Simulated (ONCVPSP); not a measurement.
What one change does to a pseudopotential (Cm, ONCV)

curium (Cm), optimised norm-conserving Vanderbilt (ONCV), made with ONCVPSP 4.0.1 (Wu-Cohen, scalar-relativistic). Core [Xe] 4f14 5d10, reference 5f7 6s2 6p6 6d1 7s2. Waves: 6s+7s: rc 2.60 bohr, ncon 4, nbas 8, qcut 4.2 1/bohr, 2 projectors; 6p: rc 1.65 bohr, ncon 4, nbas 7, qcut 4.4 1/bohr, 2 projectors, debl 3.1 Ha; 6d: rc 2.85 bohr, ncon 5, nbas 8, qcut 2.8 1/bohr, 1 projector; 5f: rc 1.10 bohr, ncon 4, nbas 9, qcut 8.7 1/bohr, 2 projectors, debl 3.6 Ha. Local part: polynomial inside 1.05 bohr (lpopt 4, dvloc0 2 Ha). Core correction: Teter function, fcfact 2.5, rcfact 1.2.

All-electron outer shells of the reference configuration (Wu-Cohen, scalar-relativistic, ld1.x):

```csv
shell,level (eV),outermost node (bohr),outermost maximum (bohr)
5d,-120.99,0.40,0.73
6s,-56.06,0.72,1.23
6p,-25.94,0.82,1.49
5f,-6.77,0.40,0.91
7s,-4.56,1.60,3.23
6d,-2.03,0.98,2.25
```

Change: f: rc 1.18.

Cutoffs: the cutoffs (Ha) at which the residual kinetic energy of the hardest occupied pseudo-wave falls to 1 and 0.1 mHa per electron; they do not see the model core or the augmentation charge, which bear on the density cutoff. Errors are all-electron minus pseudo energies relative to the spin-unpolarised reference configuration.

Q: How do hardness, ghosts and transferability respond?

A: The potential gets softer (275 Ha and 318 Ha → 234 Ha and 267 Ha); both files keep a bound ghost (s); of the 3 tests that both files solve, the error grows in 0 and shrinks in 1 by more than 15 % and 0.3 meV (median size 31.8 → 22.2 meV). A larger radius leaves more room for a smooth pseudo-wave, so fewer plane waves are needed.

| quantity | base | changed |
| --- | --- | --- |
| cutoff, loose | 275 Ha | 234 Ha |
| cutoff, tight | 318 Ha | 267 Ha |
| loose cutoff by channel | s 4.8 Ha, p 45 Ha, d 8.6 Ha, f 275 Ha | s 4.8 Ha, p 45 Ha, d 8.6 Ha, f 234 Ha |
| bound ghosts | s | s |
| GHOST(+) flags under 300 eV | p at 109.8 eV | p at 109.8 eV |
| tests with a reliable result | 3 of 4 | 3 of 4 |
| error for 5f7 6s2 6p6 6d1 7s1, meV [ΔE 7.18 eV] | -21 | -22 |
| error for 5f7 6s2 6p6 6d1 7s0, meV [ΔE 19.93 eV] | -55 | -56 |
| error for 5f6 6s2 6p6 6d1 7s2, meV [ΔE 12.55 eV] | -32 | -22 |
| s: phases at 2.64 bohr within 0.05 rad from the reference energy up to (Ha; the scan ends near 5) | 3.0 | 3.0 |
| p: phases at 1.68 bohr within 0.05 rad from the reference energy up to (Ha; the scan ends near 5) | 3.9 | 3.9 |
| d: phases at 2.89 bohr within 0.05 rad from the reference energy up to (Ha; the scan ends near 5) | 0.8 | 0.8 |
| rms error of d²Exc/dni dnj with the model core, mHa | 2.89 | 2.89 |

 A true bound ghost makes a file unfit for plane-wave use even where its test errors are small: the radial tests pick states by their node count and pass the ghost by.

Of two timed runs behind this, the shorter took 5.6 s of wall time and the longer 5.7 s, on one thread (processor not recorded).
